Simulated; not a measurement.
GeSe, singlet, geometry from GFN2-xTB.

Here is a job for the program.
Input:
```yaml
crystal:
  periodic: [false, false, false]
  atoms:
    - {symbol: Ge, position_ang: [-0.00000000, -0.00000000, -1.10899724]}
    - {symbol: Se, position_ang: [0.00000000, 0.00000000, 1.04376211]}
basis:
  gaussian:
    orbitals: def2-SVP
hamiltonian:
  xc: b3lyp5
```

Problem. Predict the number of basis functions from B3LYP5/def2-SVP run with an electronic-structure code.

Solution. 64

Problem. What is the computed total energy (B3LYP5/def2-SVP)?

Solution. -4477.8599 Eh
